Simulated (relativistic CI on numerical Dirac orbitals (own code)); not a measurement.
# Inner-shell lines of Sc

Computed by Dirac-Coulomb-Breit CI, KLI orbitals optimised for each configuration, model QED (radiative potential, 1s self-energy scaled to tabulated hydrogen-like ionisation energies), valence Slater integrals scaled by 0.85 (own radial code, finite nucleus).

Configurations in the expansion (outside the closed core 2s2 2p6 3s2 3p6): 1s2 3d 4s2, 1s 3d 4s2 4p, 1s 3d 4s2 5p, 1s 3d 4s 4p2, 1s 3d 4s 4p 5p, 1s2 3d 4s 4p. Levels of other configurations are missing.

The table holds the strongest lines. The upper levels have an inner-shell vacancy. Auger decay, open to those above the ionisation limit, is not computed, and radiative decays to configurations outside the model are missing too. Absolute energies can be off by a few tenths of a per cent, so close lines can change order. LS names give the leading component, which can be well under half, for lower levels too. Brackets number the levels in order of energy.

```tsv
E (eV)	Upper	Lower	A (s⁻¹)	gA (s⁻¹)
4494.7	1s 3d 4s2 4p 2D°_3/2 [35]	1s2 3d 4s2 2D_3/2 [1]	6.69e+11	2.68e+12
4494.7	1s 3d 4s2 4p 2F°_5/2 [37]	1s2 3d 4s2 2D_5/2 [2]	1.68e+11	1.01e+12
4494.7	1s 3d 4s2 4p 2D°_5/2 [38]	1s2 3d 4s2 2D_5/2 [2]	6.10e+11	3.66e+12
4494.7	1s 3d 4s2 4p 2F°_5/2 [37]	1s2 3d 4s2 2D_3/2 [1]	4.57e+11	2.74e+12
4494.7	1s 3d 4s2 4p 2D°_5/2 [38]	1s2 3d 4s2 2D_3/2 [1]	1.58e+11	9.47e+11
4494.7	1s 3d 4s2 4p 2F°_7/2 [39]	1s2 3d 4s2 2D_5/2 [2]	6.15e+11	4.92e+12
4495.0	1s 3d 4s2 4p 2P°_3/2 [44]	1s2 3d 4s2 2D_5/2 [2]	5.30e+11	2.12e+12
4495.0	1s 3d 4s 4p2 4F_5/2 [59]	1s2 3d 4s 4p 4F°_7/2 [5]	1.44e+11	8.65e+11
4495.0	1s 3d 4s2 4p 2P°_1/2 [43]	1s2 3d 4s2 2D_3/2 [1]	6.81e+11	1.36e+12
4495.0	1s 3d 4s 4p2 4F_3/2 [58]	1s2 3d 4s 4p 4F°_3/2 [3]	6.21e+11	2.48e+12
4495.0	1s 3d 4s 4p2 4F_5/2 [59]	1s2 3d 4s 4p 4F°_5/2 [4]	5.19e+11	3.12e+12
4495.0	1s 3d 4s 4p2 4F_7/2 [60]	1s2 3d 4s 4p 4F°_7/2 [5]	5.71e+11	4.57e+12
4495.0	1s 3d 4s 4p2 4F_7/2 [60]	1s2 3d 4s 4p 4F°_5/2 [4]	1.18e+11	9.48e+11
4495.0	1s 3d 4s 4p2 4F_9/2 [61]	1s2 3d 4s 4p 4F°_9/2 [6]	6.93e+11	6.93e+12
4495.1	1s 3d 4s2 4p 2F°_7/2 [45]	1s2 3d 4s2 2D_5/2 [2]	2.78e+11	2.23e+12
4495.2	1s 3d 4s2 4p 2F°_5/2 [46]	1s2 3d 4s2 2D_3/2 [1]	2.31e+11	1.39e+12
4495.2	1s 3d 4s2 4p 2P°_3/2 [47]	1s2 3d 4s2 2D_5/2 [2]	2.93e+11	1.17e+12
4495.3	1s 3d 4s 4p2 4D_1/2 [73]	1s2 3d 4s 4p 4F°_3/2 [3]	5.63e+11	1.13e+12
4495.3	1s 3d 4s 4p2 4D_3/2 [74]	1s2 3d 4s 4p 4F°_5/2 [4]	4.32e+11	1.73e+12
4495.3	1s 3d 4s 4p2 4D_5/2 [75]	1s2 3d 4s 4p 4F°_7/2 [5]	4.44e+11	2.67e+12
4495.3	1s 3d 4s 4p2 4D_7/2 [76]	1s2 3d 4s 4p 4F°_9/2 [6]	4.76e+11	3.81e+12
4495.4	1s 3d 4s 4p2 4F_9/2 [82]	1s2 3d 4s 4p 4F°_9/2 [6]	1.86e+11	1.86e+12
4495.4	1s 3d 4s 4p2 4F_7/2 [81]	1s2 3d 4s 4p 4F°_7/2 [5]	1.31e+11	1.05e+12
4496.7	1s 3d 4s 4p2 4F_9/2 [94]	1s2 3d 4s 4p 4F°_9/2 [6]	1.14e+11	1.14e+12
4496.9	1s 3d 4s 4p2 4G_9/2 [111]	1s2 3d 4s 4p 4F°_7/2 [5]	4.17e+11	4.17e+12
4496.9	1s 3d 4s 4p2 4G_7/2 [109]	1s2 3d 4s 4p 4F°_5/2 [4]	3.74e+11	2.99e+12
4496.9	1s 3d 4s 4p2 4G_5/2 [107]	1s2 3d 4s 4p 4F°_3/2 [3]	3.77e+11	2.26e+12
4496.9	1s 3d 4s 4p2 4G_11/2 [119]	1s2 3d 4s 4p 4F°_9/2 [6]	4.70e+11	5.64e+12
4497.7	1s 3d 4s 4p2 4D_5/2 [149]	1s2 3d 4s 4p 4F°_7/2 [5]	1.50e+11	9.02e+11
4497.7	1s 3d 4s 4p2 4D_7/2 [150]	1s2 3d 4s 4p 4F°_9/2 [6]	1.71e+11	1.36e+12
4499.0	1s 3d 4s 4p 5p 4G_7/2 [224]	1s2 3d 4s 4p 4F°_5/2 [4]	1.17e+11	9.32e+11
4499.0	1s 3d 4s 4p 5p 4G_9/2 [230]	1s2 3d 4s 4p 4F°_7/2 [5]	1.26e+11	1.26e+12
4499.0	1s 3d 4s 4p 5p 4G_11/2 [232]	1s2 3d 4s 4p 4F°_9/2 [6]	1.33e+11	1.60e+12
4499.3	1s 3d 4s 4p 5p 4F_9/2 [282]	1s2 3d 4s 4p 4F°_9/2 [6]	7.90e+10	7.90e+11
4499.4	1s 3d 4s 4p 5p 4D_7/2 [302]	1s2 3d 4s 4p 4F°_9/2 [6]	1.18e+11	9.48e+11
```

The calculation behind this took 1.2 s of wall time on one thread (processor not recorded).
